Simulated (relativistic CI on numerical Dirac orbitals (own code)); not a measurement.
Energy levels of Cn⁹⁰⁺

These numbers are calculated, not measured: Dirac-Coulomb-Breit CI, orbitals from a KLI potential per configuration, a model potential for QED, unscaled Slater integrals (own radial code, finite nucleus).

Configuration list (outside the closed core [Ne]): 3s2 3p6 3d4, 3s2 3p5 3d5, 3s2 3p4 3d6, 3s 3p6 3d5, 3p6 3d6, 3s 3p5 3d6, 3s2 3p6 3d3 4s, 3s2 3p6 3d3 4p, 3s2 3p4 3d5 4s, 3s2 3p6 3d3 4d, 3s2 3p5 3d4 4s, 3s2 3p6 3d3 4f, 3s2 3p4 3d5 4p, 3s2 3p6 3d2 4s2, 3s2 3p5 3d4 4p, 3s2 3p6 3d2 4s 4p, 3s2 3p6 3d2 4s 4d, 3s2 3p6 3d3 5s, 3s2 3p5 3d3 4s2, 3s2 3p6 3d2 4p2, 3s2 3p6 3d3 5p, 3s 3p6 3d4 4s, 3s2 3p6 3d2 4p 4d, 3s2 3p5 3d3 4s 4p, 3s2 3p6 3d3 5d, 3s2 3p6 3d3 5g, 3p6 3d5 4s. Levels of other configurations are missing.

The lowest level is 3s2 3p6 3d4 3P_0, with 62 % of that term; Hund's rules for 3s2 3p6 3d4 give 5D with J = 0, of which the calculation keeps J, while another term leads.

```
No.  Configuration  Term  J   E (Ry)   %  Next component (%)  Landé g           jj configuration (%)
  1    3s2 3p6 3d4    3P  0    0.000  62               21 5D                           3d3/2^4 (100)
  2    3s2 3p6 3d4    5D  1   35.946  50               50 3P    1.473            3d3/2^3 3d5/2 (100)
  3    3s2 3p6 3d4    1G  4   37.100  28               27 3F    1.023            3d3/2^3 3d5/2 (100)
  4    3s2 3p6 3d4    1D  2   37.921  23               21 3D    1.139            3d3/2^3 3d5/2 (100)
  5    3s2 3p6 3d4    3F  3   38.265  33               20 3G    1.059            3d3/2^3 3d5/2 (100)
  6    3s2 3p6 3d4    5D  2   72.808  63               16 3P    1.345          3d3/2^2 3d5/2^2 (100)
  7    3s2 3p6 3d4    5D  0   73.005  68               26 1S                   3d3/2^2 3d5/2^2 (100)
  8    3s2 3p6 3d4    3H  4   73.092  41               29 5D    1.103          3d3/2^2 3d5/2^2 (100)
  9    3s2 3p6 3d4    5D  3   73.509  46               23 3G    1.181          3d3/2^2 3d5/2^2 (100)
 10    3s2 3p6 3d4    3H  5   73.559  65               35 3G    1.061          3d3/2^2 3d5/2^2 (100)
 11    3s2 3p6 3d4    1I  6   73.710  58               42 3H    1.038          3d3/2^2 3d5/2^2 (100)
 12    3s2 3p6 3d4    3F  3   74.740  44               28 3G    1.000          3d3/2^2 3d5/2^2 (100)
 13    3s2 3p6 3d4    3D  1   74.758  48               36 3P    0.982          3d3/2^2 3d5/2^2 (100)
 14    3s2 3p6 3d4    3G  4   74.785  48               44 1G    1.009          3d3/2^2 3d5/2^2 (100)
 15    3s2 3p6 3d4    3F  2   75.205  34               29 3P    1.039          3d3/2^2 3d5/2^2 (100)
 16    3s2 3p5 3d5   3F°  4   75.593  32              23 5D°    1.240             3p3/2^3 3d5/2 (99)
 17    3s2 3p5 3d5   3P°  2   76.353  24              19 3D°    1.197            3p3/2^3 3d5/2 (100)
 18    3s2 3p6 3d4    3F  2   76.904  58               25 3P    0.914          3d3/2^2 3d5/2^2 (100)
 19    3s2 3p6 3d4    3F  4   77.503  64               31 1G    1.144          3d3/2^2 3d5/2^2 (100)
 20    3s2 3p5 3d5   3D°  3   77.632  30              16 3F°    1.226             3p3/2^3 3d5/2 (99)
 21    3s2 3p6 3d4    1D  2   79.481  58               21 3P    1.054          3d3/2^2 3d5/2^2 (100)
 22    3s2 3p5 3d5   3D°  1   81.327  32              22 3P°    1.033            3p3/2^3 3d5/2 (100)
 23    3s2 3p6 3d4    1S  0   81.965  65               34 3P                    3d3/2^2 3d5/2^2 (99)
 24    3s2 3p6 3d4    5D  4  110.147  45               24 3H    1.164            3d3/2 3d5/2^3 (100)
 25    3s2 3p6 3d4    5D  3  110.365  42               37 3F    1.229            3d3/2 3d5/2^3 (100)
 26    3s2 3p6 3d4    3H  6  110.796  58               42 1I    1.066            3d3/2 3d5/2^3 (100)
 27    3s2 3p5 3d5   7P°  4  110.805  28              26 5D°    1.310   3p3/2^3 3d3/2^3 3d5/2^2 (99)
 28    3s2 3p6 3d4    3G  5  110.932  65               35 3H    1.110            3d3/2 3d5/2^3 (100)
 29    3s2 3p6 3d4    3D  1  111.098  38               31 5D    1.093            3d3/2 3d5/2^3 (100)
 30    3s2 3p5 3d5   3H°  6  111.718  41              26 5G°    1.140  3p3/2^3 3d3/2^3 3d5/2^2 (100)
 31    3s2 3p5 3d5   3F°  3  111.750  22              19 5P°    1.278  3p3/2^3 3d3/2^3 3d5/2^2 (100)
 32    3s2 3p5 3d5   5F°  5  111.799  29              27 3G°    1.218  3p3/2^3 3d3/2^3 3d5/2^2 (100)
 33    3s2 3p5 3d5   3I°  7  112.033  49              27 5H°    1.118  3p3/2^3 3d3/2^3 3d5/2^2 (100)
 34    3s2 3p5 3d5   3F°  2  112.161  23              18 5P°    1.140  3p3/2^3 3d3/2^3 3d5/2^2 (100)
 35    3s2 3p6 3d4    3F  2  112.180  45               33 3P    1.019            3d3/2 3d5/2^3 (100)
 36    3s2 3p6 3d4    3D  3  112.327  36               28 1F    1.060            3d3/2 3d5/2^3 (100)
 37    3s2 3p5 3d5   3P°  1  112.551  28              24 5P°    1.331  3p3/2^3 3d3/2^3 3d5/2^2 (100)
 38    3s2 3p5 3d5   3F°  4  112.593  34              19 1G°    1.106  3p3/2^3 3d3/2^3 3d5/2^2 (100)
 39    3s2 3p5 3d5   3F°  3  112.823  21              19 5D°    1.197  3p3/2^3 3d3/2^3 3d5/2^2 (100)
 40    3s2 3p6 3d4    1S  0  113.318  57               37 3P                      3d3/2 3d5/2^3 (99)
 41    3s2 3p5 3d5   3H°  6  113.543  45              22 1I°    1.113  3p3/2^3 3d3/2^3 3d5/2^2 (100)
 42    3s2 3p5 3d5   3F°  4  113.785  43              17 5F°    1.174  3p3/2^3 3d3/2^3 3d5/2^2 (100)
 43    3s2 3p5 3d5   3P°  2  113.959  22              13 3D°    1.308  3p3/2^3 3d3/2^3 3d5/2^2 (100)
 44    3s2 3p5 3d5   3G°  5  113.996  35              25 3H°    1.116  3p3/2^3 3d3/2^3 3d5/2^2 (100)
 45    3s2 3p5 3d5   3D°  3  114.111  32              25 3F°    1.186   3p3/2^3 3d3/2^3 3d5/2^2 (99)
```

Energies count from the lowest computed level; ° marks odd parity. Filled j subshells are mostly left out of the jj labels.

The mean weight of the leading LS term, summed over parents, in these 45 levels is 42 %, and that of the leading jj configuration (from the same eigenvectors) 100 %, so jj coupling describes them better and the LS labels are nominal.

At this charge energies of transitions that change n are usually good to better than 1 %, and those within a shell (Δn = 0) to a few per cent.

LS names give the leading component of a level, which can be under half, so a name can repeat, a term be missing and a line seem to break the LS rules.

Timing: the calculation behind this took 16 s on one thread (processor not recorded).
